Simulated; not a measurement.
Energy profile

The step: CH₆AlNO₂ ([CH3][NH][Al]([OH])[OH]) → AlHO₂ ([O][Al][OH]) + CH₅N ([CH3][NH2]) (still joined by a long Al–N bond); bonds formed: N2–H5; bonds broken: O4–H5; bonds weakened to dative contacts: Al1–N2 (atoms numbered as in the saddle structure below).

Al1  (1.172, -0.443, 0.875)
N2  (0.170, 0.353, -0.581)
C3  (-1.275, 0.567, -0.554)
O4  (1.703, 1.082, 1.180)
H5  (0.822, 1.143, 0.039)
O6  (1.169, -2.070, 1.306)
H7  (0.509, 0.251, -1.530)
H8  (-1.569, 1.397, -1.201)
H9  (-1.578, 0.820, 0.464)
H10  (-1.826, -0.325, -0.861)
H11  (0.703, -2.775, 0.864)
(Å)

Electronic energies by CCSD(T) at an estimated basis limit (MP2 extrapolated from triple and quadruple zeta, plus CCSD(T) − MP2 in triple zeta), on PBE0-D4/def2-TZVP structures; CH$_{6}$AlNO$_{2}$, singlet; no counterpoise correction. Program: an electronic-structure code. Basis: def2-TZVPP and def2-QZVPP. Cores are frozen in the correlated methods. Extrapolation: Hartree–Fock as exp(−7.88 √X), correlation as X^−2.97.

(1) Give the profile in eV, counted from the start structure. (To be estimated.)

The T1 diagnostic stays at or below 0.024.

## Answers

(1) Computed:
```
                                                                                                                                            point     eV
                                                                                                                                  start structure  0.000
                                                                                                                                           saddle  2.257
                                                                                                                                    end structure  1.938
separated: AlHO$_{2}$ (linked as [O][Al][OH]; Al1, O4, O6, H11; singlet) + CH$_{5}$N (linked as [CH3][NH2]; N2, C3, H5, H7, H8, H9, H10; singlet)  3.445
```

For scale, one of the runs: CCSD(T)/def2-TZVPP, 250 basis functions, launched by `dft run in.yaml --threads 4 --pin off --events-out ev --progress --plain --max-ram 9574MiB`. Hardware: 4 CPU threads of an Arm Neoverse V1, shared host. Wall time 2.8 min; peak host memory 5.5 GiB.
